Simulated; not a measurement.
The numbers below are computed, except where a source is named.
Ra III, 86 electrons, occupied as [Rn]. Level of theory: non-relativistic Kohn-Sham, exchange-only LDA, spin-polarised, spherical densities, point nucleus; relativity is left out, which matters for an element this heavy (a radial shooting solver on a logarithmic mesh with Libxc functionals).

X-ray form factor f0, the Fourier transform of the density (f0(0) = 86):

| sin(theta)/lambda (1/angstrom) | f0 (electrons) |
|---|---|
| 0.05 | 84.890 |
| 0.1 | 81.884 |
| 0.15 | 77.756 |
| 0.2 | 73.299 |
| 0.25 | 69.028 |
| 0.3 | 65.137 |
| 0.4 | 58.375 |
| 0.5 | 52.499 |
| 0.6 | 47.295 |
| 0.8 | 38.938 |
| 1 | 32.728 |
| 1.25 | 26.572 |
| 1.5 | 21.687 |
| 2 | 15.707 |

Cost: the calculation behind this took 0.27 s of wall time on one thread (processor not recorded).
